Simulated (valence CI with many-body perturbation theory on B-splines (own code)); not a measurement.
**Level structure of Ra LXVI**

Method: valence CI with perturbative core correlation (CI+MBPT): five valence electrons over a frozen Dirac-Fock core [Ar], radial functions for each j: 7 s, 7 p, 8 d, 6 f, 4 g, 1 h, with the one-electron correlation potential Σ1 (screened to all orders), the two-electron term Σ2, the three-electron term Σ3, Breit, model QED; selected single and double excitations, second order for the rest, scaled by the run's own slope (own B-spline code, finite nucleus).

No measured spectrum was set against this ion. As an estimate, large intervals hold to a few tenths of a per cent, small ones and those within an open d or f shell to about a per cent. Excitations out of the core, of the other parity, are not computed and may begin above about 316 eV (a cautious bound); beyond it only levels of the ground parity were kept, without lifetimes. Only levels of the ground parity were solved; by the run's estimate the other parity begins above the list, which can be wrong where configurations are misplaced.

Levels 1 to 36 of 36, with energies above the lowest level, (3d3/2^4 3d5/2) J=5/2. "Leading %" is the weight of the configuration and term that name the level; weights of strongly mixed levels are sums over their largest components and can fall short. In the jj column 3d3/2^4 stands for four electrons in 3d with j = 3/2.

| No. | Configuration | Term | J | E (Ry) | Leading % | Leading jj | Second component |
| --- | --- | --- | --- | --- | --- | --- | --- |
| 1 | 3d5 | 2D | 5/2 | 0.000 | 28 | 3d3/2^4 3d5/2 (99 %) | 22 % 3d5 4P |
| 2 | 3d5 | 6S | 5/2 | 10.735 | 30 | 3d3/2^3 3d5/2^2 (98 %) | 24 % 3d5 4P |
| 3 | 3d5 | 4G | 7/2 | 11.720 | 30 | 3d3/2^3 3d5/2^2 (100 %) | 27 % 3d5 2F |
| 4 | 3d5 | 2H | 11/2 | 11.765 | 47 | 3d3/2^3 3d5/2^2 (100 %) | 28 % 3d5 4G |
| 5 | 3d5 | 4D | 3/2 | 11.955 | 37 | 3d3/2^3 3d5/2^2 (100 %) | 26 % 3d5 4P |
| 6 | 3d5 | 2G | 9/2 | 12.360 | 37 | 3d3/2^3 3d5/2^2 (99 %) | 23 % 3d5 4F |
| 7 | 3d5 | 2D | 5/2 | 12.771 | 40 | 3d3/2^3 3d5/2^2 (99 %) | 22 % 3d5 2F |
| 8 | 3d5 | 2F | 7/2 | 13.141 | 39 | 3d3/2^3 3d5/2^2 (99 %) | 37 % 3d5 2G |
| 9 | 3d5 | 2S | 1/2 | 13.271 | 36 | 3d3/2^3 3d5/2^2 (98 %) | 34 % 3d5 4P |
| 10 | 3d5 | 2D | 3/2 | 14.950 | 67 | 3d3/2^3 3d5/2^2 (98 %) | 16 % 3d5 4F |
| 11 | 3d5 | 6S | 5/2 | 22.349 | 39 | 3d3/2^2 3d5/2^3 (98 %) | 26 % 3d5 4G |
| 12 | 3d5 | 4G | 11/2 | 23.119 | 51 | 3d3/2^2 3d5/2^3 (100 %) | 48 % 3d5 2I |
| 13 | 3d5 | 4D | 7/2 | 23.162 | 52 | 3d3/2^2 3d5/2^3 (100 %) | 43 % 3d5 4G |
| 14 | 3d5 | 4G | 9/2 | 23.329 | 65 | 3d3/2^2 3d5/2^3 (99 %) | 34 % 3d5 2G |
| 15 | 3d5 | 2I | 13/2 | 23.521 | 100 | 3d3/2^2 3d5/2^3 (100 %) |  |
| 16 | 3d5 | 4D | 1/2 | 23.912 | 79 | 3d3/2^2 3d5/2^3 (99 %) | 19 % 3d5 2S |
| 17 | 3d5 | 4P | 3/2 | 24.003 | 54 | 3d3/2^2 3d5/2^3 (99 %) | 36 % 3d5 4F |
| 18 | 3d5 | 2F | 5/2 | 24.051 | 42 | 3d3/2^2 3d5/2^3 (99 %) | 34 % 3d5 4D |
| 19 | 3d5 | 2H | 9/2 | 24.504 | 54 | 3d3/2^2 3d5/2^3 (100 %) | 46 % 3d5 4F |
| 20 | 3d5 | 2G | 7/2 | 24.719 | 61 | 3d3/2^2 3d5/2^3 (100 %) | 36 % 3d5 2F |
| 21 | 3d5 | 2D | 3/2 | 24.943 | 82 | 3d3/2^2 3d5/2^3 (98 %) | 18 % 3d5 4D |
| 22 | 3d5 | 4F | 5/2 | 24.997 | 66 | 3d3/2^2 3d5/2^3 (100 %) | 26 % 3d5 2D |
| 23 | 3d5 | 2G | 7/2 | 25.558 | 49 | 3d3/2^2 3d5/2^3 (99 %) | 31 % 3d5 2F |
| 24 | 3d5 | 4P | 1/2 | 25.600 | 50 | 3d3/2^2 3d5/2^3 (96 %) | 44 % 3d5 2P |
| 25 | 3d5 | 2G | 9/2 | 26.379 | 82 | 3d3/2^2 3d5/2^3 (99 %) | 10 % 3d5 4F |
| 26 | 3d5 | 2P | 3/2 | 27.833 | 74 | 3d3/2^2 3d5/2^3 (99 %) | 23 % 3d5 2D |
| 27 | 3d5 | 2D | 5/2 | 28.266 | 83 | 3d3/2^2 3d5/2^3 (99 %) | 9 % 3d5 2F |
| 28 | 3d5 | 4P | 5/2 | 34.962 | 33 | 3d3/2 3d5/2^4 (99 %) | 25 % 3d5 2F |
| 29 | 3d5 | 2F | 7/2 | 35.810 | 28 | 3d3/2 3d5/2^4 (100 %) | 24 % 3d5 4F |
| 30 | 3d5 | 2H | 11/2 | 35.867 | 53 | 3d3/2 3d5/2^4 (100 %) | 27 % 3d5 2I |
| 31 | 3d5 | 4D | 3/2 | 36.114 | 33 | 3d3/2 3d5/2^4 (100 %) | 26 % 3d5 2D |
| 32 | 3d5 | 2G | 9/2 | 36.549 | 48 | 3d3/2 3d5/2^4 (99 %) | 20 % 3d5 4F |
| 33 | 3d5 | 2D | 5/2 | 37.004 | 55 | 3d3/2 3d5/2^4 (98 %) | 23 % 3d5 2F |
| 34 | 3d5 | 2G | 7/2 | 37.329 | 47 | 3d3/2 3d5/2^4 (99 %) | 37 % 3d5 2F |
| 35 | 3d5 | 2S | 1/2 | 37.906 | 40 | 3d3/2 3d5/2^4 (98 %) | 39 % 3d5 2P |
| 36 | 3d5 | 2D | 3/2 | 39.476 | 73 | 3d3/2 3d5/2^4 (98 %) | 15 % 3d5 2P |

The ionisation energy to 3d4 3P_0 of the next ion comes out as 7383.4 eV (NIST: 7380 ± 30 eV (theoretical)). All 36 levels together are meant to be complete up to 23.233 Ry.

Time and hardware: the run behind this needed 43 s of wall time on one thread of Intel Xeon at 2.3 GHz. The host was shared, so the time is rough.
